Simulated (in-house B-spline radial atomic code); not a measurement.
Rn³⁺. Computed with a B-spline radial atomic code. Model: all-electron spherical atom, spin shells full or empty, radial basis limit, no spin-orbit coupling, Breit or QED, empty-state partial waves extrapolated as (l+1/2)^-4, RPA, G0W0 and static COHSEX of the highest shell as one setting changes (uncorrelated shells keep exact exchange).

Empty levels are discrete states of a finite basis, so the steps are uneven.

Without the two-electron picture change, core correlation of heavy ions comes too large.

Given: element Rn; charge 3; filled core Xe; hamiltonian one-electron scalar X2C; mean-field start PBE; highest l of empty states 9; nuclear rms radius 5.6915 fm; lowest nl shells left uncorrelated 0; highest mean-field shell 6p up; box radius 14.14 bohr.

Shell: 4f 7 7, 5d 5 5, 6s 1 1, 6p 3 0 (electrons up and down).

| highest empty level kept (hartree) | RPA correlation energy (hartree) | G0W0 level (eV) | G0W0 minus most complete (meV) | COHSEX level (eV) | linearised minus solved G0W0 (meV) |
| --- | --- | --- | --- | --- | --- |
| 5.33 | -1.0125 | -40.769 | 399.9 | -42.13 | -18.7 |
| 10.67 | ? | ? | ? | ? | ? |
| 18.67 | -1.9668 | -41.018 | 151 | -42.722 | -20.9 |
| 32 | -2.5292 | -41.074 | 95.2 | -42.858 | -21.4 |
| 53.33 | -3.1392 | -41.1 | 69.1 | -42.927 | -21.7 |
| 96 | -3.8929 | -41.126 | 42.5 | -43.004 | -22 |
| 160 | -4.662 | -41.143 | 26 | -43.054 | -22.1 |
| 320 | -5.554 | -41.155 | 14.2 | -43.094 | -22.2 |
| 640 | -6.2573 | -41.162 | 7.1 | -43.118 | -22.3 |
| 1333.3 | ? | ? | ? | ? | ? |
| 3200 | -7.129 | -41.168 | 1.1 | -43.137 | -22.4 |
| 10667 | -7.3762 | -41.169 | 0 | -43.14 | -22.4 |

Question: What follows for highest empty level kept = 1333.3?

Answer: RPA correlation energy -6.7368 hartree; G0W0 level -41.166 eV; G0W0 minus most complete 3.3 meV; COHSEX level -43.131 eV; linearised minus solved G0W0 -22.3 meV.

Question: What follows for highest empty level kept = 10.67?

Answer: RPA correlation energy -1.4817 hartree; G0W0 level -40.932 eV; G0W0 minus most complete 237 meV; COHSEX level -42.518 eV; linearised minus solved G0W0 -20.1 meV.

Cost: 12 timed runs behind this needed 4.2 to 8.8 s of wall time each (median 6.5 s), on one thread of Arm Neoverse N1. The hosts were shared with other jobs, which can slow a run.
